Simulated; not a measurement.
Values are calculated unless marked as measured or tabulated.
Problem. Th3+, configuration [Rn] 5f1. Level of theory: Dirac Kohn-Sham, PBE, spin-unpolarised, spherical densities, point nucleus; open shells fill j = l - 1/2 first (a radial shooting solver on a logarithmic mesh with Libxc functionals).

Spin-orbit splittings of the eigenvalues, e(l+1/2) - e(l-1/2), with zeta = 2 splitting/(2l+1) and mean radii in bohr:

shell  occ.  splitting (eV)  zeta (eV)  <r> j=l-1/2  <r> j=l+1/2
2p        6            3435       2290      0.04745      0.05741
3p        6           786.8      524.5       0.1430       0.1610
3d       10           161.4      64.54       0.1390       0.1443
4p        6           202.8      135.2       0.3303       0.3663
4d       10           37.48      14.99       0.3643       0.3753
4f       14               ?          ?       0.3677       0.3732
5p        6           46.34      30.90       0.7293       0.8089
5d       10           6.778      2.711       0.9168       0.9457
5f        1          0.6319     0.1806        1.569        1.606
6p        6           7.733      5.155        1.724        1.932

Estimate the 4f splitting.

Solution. 9.553 eV (zeta = 2.729 eV).

Run time: the run behind this took 0.2 s (wall time) on one thread of Arm Neoverse V2. The host was shared, so the time is rough.
